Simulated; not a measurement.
Geometry optimisation, DFT PBE, scalar-relativistic, plane waves, PAW.

The input (input.yaml):

```yaml
crystal:
  lattice:
    - [7.4, 0.0, 0.0]
    - [-3.7, 6.408588, 0.0]
    - [0.0, 0.0, 14.9]
  atoms:
    - { symbol: Sn, position: [0.0, 0.0, 0.16442953] }
    - { symbol: S, position: [0.33333333, 0.16666667, 0.26174497] }
    - { symbol: S, position: [0.16666667, 0.33333333, 0.06711409] }
    - { symbol: Sn, position: [0.0, 0.5, 0.16442953] }
    - { symbol: S, position: [0.33333333, 0.66666667, 0.26174497] }
    - { symbol: S, position: [0.16666667, 0.83333333, 0.06711409] }
    - { symbol: Sn, position: [0.5, 0.0, 0.16442953] }
    - { symbol: S, position: [0.83333333, 0.16666667, 0.26174497] }
    - { symbol: S, position: [0.66666667, 0.33333333, 0.06711409] }
    - { symbol: Sn, position: [0.5, 0.5, 0.16442953] }
    - { symbol: S, position: [0.83333333, 0.66666667, 0.26174497] }
    - { symbol: S, position: [0.66666667, 0.83333333, 0.06711409] }
    - { symbol: "N", position: [0.08333333, 0.41666667, 0.28926174] }
    - { symbol: H, position: [0.0, 0.0, 0.28120805] }
basis:
  ecutwfc: 420.0
kpoints:
  mp_grid: { grid: [2, 2, 1] }
hamiltonian:
  xc: pbe
scf:
  occupations: { method: gaussian, width: 0.02 }
  lower_state_search: "off"
relax:
  f_tol: 0.03
  max_steps: 60
  adjacent_minimum: "off"
output:
  write_density: true
  write_potential: true
  elf: true
  volumetric_format: npy
```

Command:

```bash
$ dft run input.yaml --threads 2 --pin off --max-ram 5120MiB --backend cpu --events-out ev --progress --plain --runs-dir out
```

Where does it end, and by what steps?

It converged. Limits of this set-up: coarse k mesh, slab without dipole correction. After 14 steps the energy has fallen by 4.066 eV; H14 moved furthest, 1.28 Å. Parted: Sn1–H14, Sn4–S8, Sn7–S8. Joined: S8–H14.

| step | energy less start (eV) | largest force component (eV/Å) | accepted |
| --- | --- | --- | --- |
| 0 | 0.0000 | 2.659 | yes |
| 1 | -0.9008 | 1.244 | yes |
| 2 | -1.6161 | 2.068 | yes |
| 3 | -2.5044 | 1.826 | yes |
| 4 | -2.9824 | 1.298 | yes |
| 5 | -3.2689 | 0.836 | yes |
| 6 | -3.4706 | 0.862 | yes |
| 7 | -3.7635 | 0.696 | yes |
| 8 | -3.9741 | 0.382 | yes |
| 9 | -4.0400 | 0.207 | yes |
| 10 | -4.0537 | 0.149 | yes |
| 11 | -4.0610 | 0.096 | yes |
| 12 | -4.0498 | 0.181 | no |
| 13 | -4.0649 | 0.038 | yes |
| 14 | -4.0655 | 0.022 | yes |

```xyz
14
Lattice="7.4000 0.0000 0.0000 -3.7000 6.4086 0.0000 0.0000 0.0000 14.9000" Properties=species:S:1:pos:R:3
Sn 0.045 -0.115 2.263
S 1.797 0.994 3.788
S -0.147 2.042 0.919
Sn -2.122 3.195 2.079
S 0.009 3.844 4.168
S -1.681 5.307 0.893
Sn 3.842 -0.112 2.515
S 6.120 1.113 4.600
S 3.551 2.010 0.818
Sn 1.764 3.166 2.341
S 3.588 4.295 3.800
S 2.054 5.169 0.735
N -1.312 2.765 4.044
H 0.068 1.039 4.937
```

Whether the end is a true minimum wasn't checked by a vibrational analysis.

Run time: 84 s on 2 CPU threads of a shared host.
